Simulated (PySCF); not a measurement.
C6H6O, SMILES C#CCC1=CCO1.

Geometry: B3LYP-D3(BJ)/def2-SVP. This is a generated structure with no PubChem entry under its InChIKey; it may be hypothetical. One conformer was computed; it need not be the lowest.

Two levels are set side by side: PBE/def2-TZVP (PySCF) and ωB97X/def2-TZVP (PySCF). Same geometry, gas phase. Differences are taken from unrounded values.

```
quantity                       PBE
---------------------------  -----
orbital gap (eV)              4.71
highest occupied level (eV)  -5.38
lowest empty level (eV)      -0.67
dipole moment (D)             1.35
mean polarisability (bohr³)   71.4
```

Task: These are the PBE values. What does ωB97X give? (The exact figures need the calculation; the answer reports its results.)

Result: 
```csv
quantity,ωB97X,PBE minus ωB97X
orbital gap (eV),11.45,-6.74
highest occupied level (eV),-8.96,3.59
lowest empty level (eV),2.49,-3.16
dipole moment (D),1.48,-0.13
mean polarisability (bohr³),68.6,2.8
```

Without exact exchange PBE keeps part of each electron's self-repulsion, which lifts occupied levels and narrows the gap. Loosely held outer electrons make PBE densities more polarisable. Differences between two approximate levels are no errors against the true value.

Rough cost on one machine, each run with all the roots and properties that it gave: ωB97X against PBE within a factor of 2.
